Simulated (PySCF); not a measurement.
CH6AlClSi, SMILES [CH3][Al]([SiH3])[Cl]. Atoms are numbered in the order given.

```xyz
10

Al    -0.0315    -0.2163     0.3736
Cl     1.8237    -0.6080    -0.5745
C     -0.3900    -1.0651     2.0870
H      0.3925    -1.7842     2.3731
H     -1.3590    -1.5920     2.0717
H     -0.4607    -0.3033     2.8828
Si    -1.5211     1.3062    -0.8304
H     -2.8087     1.5319    -0.0979
H     -1.8547     0.7602    -2.1855
H     -0.8679     2.6400    -1.0304
```

The structure is a stationary point at PBE0-D3(BJ)/def2-SVP. The structure was generated by enumeration; whether it is a known compound was not checked.

The numbers are results of HF/def2-TZVP (PySCF), not measurements.

ESP charges are fitted to the potential on shells at 1.4 to 2.0 van der Waals radii. Atomic charges (e):

| atom | ESP fit | IAO | meta-Löwdin |
|---|---|---|---|
| Al1 | 0.83 | 0.93 | 0.79 |
| Cl2 | -0.37 | -0.41 | -0.39 |
| C3 | -0.65 | -0.79 | -0.63 |
| H4 | 0.13 | 0.14 | 0.11 |
| H5 | 0.13 | 0.14 | 0.11 |
| H6 | 0.13 | 0.14 | 0.11 |
| Si7 | -0.08 | 0.31 | 0.25 |
| H8 | -0.04 | -0.16 | -0.12 |
| H9 | -0.04 | -0.15 | -0.11 |
| H10 | -0.04 | -0.15 | -0.11 |
